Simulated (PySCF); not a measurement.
# Frontier levels across methods

Compound: butyl vinyl ether, C6H12O.
Z-matrix (Å and degrees, PBE0-D3(BJ)/def2-SVP geometry), rows numbered from 1:
```
C 
C   1  1.3385
O   2  1.3405  1  128.23
C   3  1.4076  2  117.80  1    -0.17
C   4  1.5113  3  108.74  2  -179.43
C   5  1.5219  4  112.86  3  -179.80
C   6  1.5202  5  113.12  4  -179.98
H   1  1.0908  2  123.51  3    -0.07
H   1  1.0902  2  118.76  3   179.96
H   2  1.0945  1  121.50  3  -179.97
H   4  1.1074  3  109.78  2    59.17
H   4  1.1073  3  109.80  2   -58.09
H   5  1.1033  4  108.63  3   -57.32
H   5  1.1033  4  108.60  3    57.76
H   6  1.1045  5  109.36  4   -57.61
H   6  1.1045  5  109.34  4    57.65
H   7  1.1004  6  111.60  5  -179.88
H   7  1.1017  6  111.24  5   -59.67
H   7  1.1017  6  111.23  5    59.91
```

Basis pcSseg-1 throughout (PySCF), one geometry. Geometry: PBE0-D3(BJ)/def2-SVP, one conformer, isolated molecule.

**Question.** How do the orbital energies, the gap and the dipole change with the method?

**Answer.** 
```
   method           kind  HOMO (eV)  LUMO (eV)  gap (eV)  μ (D)  SCF cycles
     BLYP            GGA      -5.26       0.11      5.37   1.08          15
     OPBE            GGA      -5.35       0.13      5.48   1.13          16
      KT2            GGA      -5.47       0.02      5.48   1.10          15
      LDA            LDA      -5.60      -0.25      5.35   1.13          15
     PBE0  global hybrid      -6.63       1.03      7.66   1.09          14
BHandHLYP  global hybrid      -7.70       2.12      9.82   1.06          13
       HF   Hartree–Fock      -9.29       4.31     13.60   1.05          11
```

The HOMO spans 4.03 eV, from BLYP down to HF, and the gap runs from 5.35 eV (LDA) to 13.60 eV (HF). Over the methods BLYP (0 %), OPBE (0 %), KT2 (0 %), LDA (0 %), PBE0 (25 %), BHandHLYP (50 %), HF (100 %), a straight line through the gap against the share of exact exchange rises by 0.83 eV for each 10 % (correlation coefficient 0.999). The dipole ranges from 1.05 D (HF) to 1.13 D (LDA). This basis has no diffuse functions.

The vertical ΔSCF ionisation energy at B3LYP/def2-SVPD is 8.87 eV; −ε(HOMO) comes closest to it with HF (9.29 eV).

Timing: 8 timed runs behind this (inputs of 19 atoms) needed 9.1 to 87 s of wall time each (median 31 s), on one thread (processor not recorded). For example: HF/pcSseg-1 NMR shielding, 9.1 s; BHandHLYP/pcSseg-1 NMR shielding, 21 s; LDA/pcSseg-1 NMR shielding, 28 s; BLYP/pcSseg-1 NMR shielding, 34 s; OPBE/pcSseg-1 NMR shielding, 36 s; TDDFT B3LYP/def2-SVPD, 87 s. The times give a sense of scale, and aren't a controlled comparison.
